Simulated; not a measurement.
Family: Si29H36, core. Gas-phase values, no solvent. Each species was relaxed from one start; no search for lower structures was made at this level. In the def2 sets, heavy atoms carry core potentials.

Calculation: PBE-D3(BJ)/def2-SVP.

| species | dipole moment (D) |
|---|---|
| unchanged dot (Si29H36 nanodot) | 0.00 |
| central Si replaced by As (AsSi28H36 (central Si replaced)) | 0.53 |
| central Si replaced by Bi (BiSi28H36 (central Si replaced)) | 0.07 |
| central Si replaced by Ga (GaSi28H36 (central Si replaced)) | 0.68 |
| central Si replaced by Ge (GeSi28H36 (central Si replaced)) | 0.00 |
| central Si replaced by S (SSi28H36 (central Si replaced)) | 1.28 |
